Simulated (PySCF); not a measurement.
FLi, charge +1, doublet, geometry from GFN2-xTB (such geometries of metal compounds can be far from the true shape) (a state made from the parent by changing its charge; the spin is typed, not shown lowest).

Here is a job for PySCF.
```python
from pyscf import gto, scf, dft

mol = gto.M(
    atom='''
Li   -0.000000   -0.000000   -1.659744
F     0.000000    0.000000    0.553248
''',
    basis='def2-svp',
    charge=1,
    spin=1,
    verbose=4,
)

mf = dft.UKS(mol)
mf.xc = 'bhandhlyp'
mf.grids.atom_grid = (99, 590)
mf.grids.prune = None
mf.kernel()
```

**Question.** What does this run give for the nuclear repulsion energy, total energy, Mulliken (on the basis functions themselves) charges in atom order, number of basis functions, HOMO energy?

**Answer.** 
The nuclear repulsion energy is 6.4563 Eh. The total energy comes out as -106.9075 Eh. The Mulliken (on the basis functions themselves) charges in atom order is Li1 0.94, F2 0.06 and the number of basis functions is 23. The HOMO energy comes out as -21.20 eV.

These values belong to the state on which the SCF converged, which isn't shown to be the lowest.
